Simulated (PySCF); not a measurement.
PySCF input:

```python
from pyscf import gto, scf, dft

mol = gto.M(
    atom='''
    Cs   -0.00000000   -0.00000000   -0.33804873
    F     0.00000000    0.00000000    2.06585338
    ''',
    basis='def2-tzvpd',
    ecp='def2-tzvp',
    charge=0,
    spin=0,
    verbose=4,
)

mf = dft.RKS(mol, xc='tpss').density_fit(auxbasis='def2-universal-jkfit')
mf.grids.level = 3
mf.conv_tol = 1e-9
mf.max_cycle = 100
mf.max_memory = 1500
mf.kernel()
if not mf.converged:
    mf = mf.newton()
    mf.kernel(mf.make_rdm1())
mf.analyze()
```

Which total energy does the run end on?

-120.11418 Eh (TPSS/def2-TZVPD).
